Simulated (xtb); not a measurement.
Harmonic IR lines of one isomer of C5H8O, unscaled. These are GFN2-xTB (xtb) values and carry that method's errors.

wavenumber (cm⁻¹): 371 (w), 806 (w), 872 (w), 926 (w), 981 (w), 1020 (w), 1121 (vs), 1139 (m), 1195 (m), 1250 (s), 1281 (m), 1350 (m), 1419 (vw), 1470 (vw), 1478 (w), 1661 (m), 1666 (s), 2926 (m), 2943 (m), 3016 (m), 3033 (w), 3090 (m), 3098 (m), 3130 (m)

Question: Name which structure gives these lines.
A) `C=CC(=C)OC`
B) `C=C/C=C\OC`
C) `C=C/C=C/OC`

Answer: B, `C=C/C=C\OC`
